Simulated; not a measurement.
A set of 12 reactions (atomization), with CCSD(T)/CBS values in kJ/mol:

| reaction | ΔE |
| --- | --- |
| `[F][AlH][SiH2]Cl` → Al• + Cl• + F• + 3 H• + Si• | 2152.5 |
| `[I][SnH]1[CH2][CH2]1` → 2 C• + 5 H• + I• + Sn• | 2998.8 |
| `[SiH3]C([SiH3])S` → C• + 8 H• + S• + 2 Si• | 3750.8 |
| `CF` → C• + F• + 3 H• | 1766.8 |
| `C[N](C)[In]([Cl])[Cl]` → 2 C• + 2 Cl• + 6 H• + In• + N• | 4108.6 |
| `[SiH3][SiH2][SiH2][SiH2][GeH2][SiH3]` → Ge• + 14 H• + 5 Si• | 5734.6 |
| `[OH][GeH]([F])[GeH3]` → F• + 2 Ge• + 5 H• + O• | 2755.6 |
| `FBO[SiH2][SiH3]` → B• + F• + 6 H• + O• + 2 Si• | 3931.9 |
| `S[SiH2]CCl` → C• + Cl• + 5 H• + S• + Si• | 2879.6 |
| `O[BH][AlH2]` → Al• + B• + 4 H• + O• | 2201.3 |
| `C[S][Ag-][P+](F)(F)F` → Ag• + C• + 3 F• + 3 H• + P• + S• | 3433.8 |
| `CC(C)(C)C[SiH3]` → 5 C• + 14 H• + Si• | 7561.8 |

Isolated molecules relaxed with PBE0-D4/def2-TZVP; ΔE leaves out vibrations. CBS: MP2 limit from def2 TZ/QZ plus the TZ coupled-cluster correction, frozen cores. Small cases extrapolate CCSD(T) itself. DFT in def2-TZVPP. B3LYP here is the variant with VWN-RPA as its local correlation; programs differ in this. No spin–orbit coupling; open shells (•) take unrestricted orbitals. Spin–orbit coupling would lower the free atoms: a little for Al, B, C, Cl, F, O, S, Si; clearly for Ge; strongly for I, In, Sn. def2 core potentials past Kr. For Ag, Ge, I, In, Sn outer-core shells are correlated without core-valence functions, so the limit isn't a true one: a few kJ/mol of doubt a bond, and 10 to 20 or more in all where bonds break to atoms. Scalar relativity is left out up to krypton. One conformer a species, not always the lowest.

(1) Give the mean, mean absolute and largest difference (level minus CCSD(T)/CBS, kJ/mol) for: r2SCAN-D4, PBE0-D4, B3LYP-D4, ωB97X-V, ωB97M-V, B2PLYP, PBE, r2SCAN, PBE0, B3LYP, MP2/def2-TZVPP, CCSD/def2-TZVPP, HF/def2-QZVPP, HF/CBS(def2). (Estimate.)

The largest T1 diagnostic in the set is 0.018, for Al• (customary mark 0.045).

CCSD(T)/CBS is a level of theory with its own doubt, and the functionals carry their triple-zeta basis error, so these figures describe this set and don't rank the functionals.

## Answers

(1) The calculation gave: 
```json
{"level": "r2SCAN-D4", "mean": "-1.7", "mean absolute": "10.1", "largest": "23.3"}
{"level": "PBE0-D4", "mean": "-28.3", "mean absolute": "31.5", "largest": "-85.1"}
{"level": "B3LYP-D4", "mean": "-20.4", "mean absolute": "21.0", "largest": "-52.4"}
{"level": "ωB97X-V", "mean": "10.6", "mean absolute": "16.4", "largest": "52.6"}
{"level": "ωB97M-V", "mean": "-4.4", "mean absolute": "17.0", "largest": "-43.8"}
{"level": "B2PLYP", "mean": "-61.5", "mean absolute": "61.5", "largest": "-135.3"}
{"level": "PBE", "mean": "-11.4", "mean absolute": "41.2", "largest": "-165.5"}
{"level": "r2SCAN", "mean": "-8.2", "mean absolute": "12.8", "largest": "-28.9"}
{"level": "PBE0", "mean": "-50.6", "mean absolute": "50.6", "largest": "-143.1"}
{"level": "B3LYP", "mean": "-62.4", "mean absolute": "62.4", "largest": "-133.1"}
{"level": "MP2/def2-TZVPP", "mean": "-66.1", "mean absolute": "66.1", "largest": "-231.1"}
{"level": "CCSD/def2-TZVPP", "mean": "-143.3", "mean absolute": "143.3", "largest": "-232.2"}
{"level": "HF/def2-QZVPP", "mean": "-939.5", "mean absolute": "939.5", "largest": "-1786.6"}
{"level": "HF/CBS(def2)", "mean": "-938.6", "mean absolute": "938.6", "largest": "-1785.4"}
```

Wall times of runs on species here (5 to 20 atoms): PBE0-D4/def2-TZVPP single point (12 runs), 0.55 to 6 s each on 2 to 4 threads, plus one NVIDIA H100 GPU for 4 of the runs; B3LYP-D4/def2-TZVPP single point (12 runs), 0.8 to 9.5 s each on 2 to 4 threads, plus one NVIDIA H100 GPU for 4 of the runs; wB97X-V/def2-TZVPP single point (12 runs), 1.8 to 11 s each on 2 to 4 threads, plus one NVIDIA H100 GPU for 4 of the runs; MP2/def2-QZVPP single point (11 runs), 3.4 to 28 s each on 2 to 4 threads, plus one NVIDIA H100 GPU for 4 of the runs; PBE0-D4/def2-TZVP relaxation (12 runs), 4.2 to 99 s each on 2 to 4 threads, plus one NVIDIA H100 GPU for 4 of the runs; PBE0-D4/def2-TZVP vibrational analysis (8 runs), 7.5 s to 2.1 min each on 2 to 4 threads, plus one NVIDIA H100 GPU for 2 of the runs. They ran on various AMD EPYC, Arm Neoverse and Intel Xeon processors (where recorded). Some hosts and some GPUs were shared, and the program was a development build.
